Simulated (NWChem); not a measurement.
System: C2H10AlN; SMILES of its parts N.[CH3][AlH][CH3]

```xyz
14

Al     0.2240     0.0004    -0.4999
H     -0.0125     0.0005    -2.1065
C      0.8263     1.7083     0.3294
H      0.2708     2.5989    -0.0389
H      1.8969     1.9008     0.0976
H      0.7494     1.7052     1.4395
C      0.8333    -1.7054     0.3283
H      1.9045    -1.8938     0.0957
H      0.2810    -2.5980    -0.0400
H      0.7571    -1.7031     1.4384
N     -1.7967    -0.0039     0.0730
H     -2.2890    -0.8328    -0.2893
H     -2.2925     0.8232    -0.2889
H     -1.9143    -0.0042     1.0965
```
Atoms are numbered in this order, from 1.

Computed with NWChem. STO-3G and 3-21G are far too small for this property and stand as cheap habits. Structure relaxed at the PBE-D3(BJ)/def2-SVP level. Not confirmed as a minimum by frequencies. B3LYP is NWChem's, with the RPA form of VWN correlation. Field at 589 nm.

Question: Predict the results for B3LYP/STO-3G. Quantities: isotropic polarisability (bohr³); anisotropy (bohr³).

Answer: 
```
Property                          Value
--------------------------------  -----
isotropic polarisability (bohr³)   27.0
anisotropy (bohr³)                  5.6
```
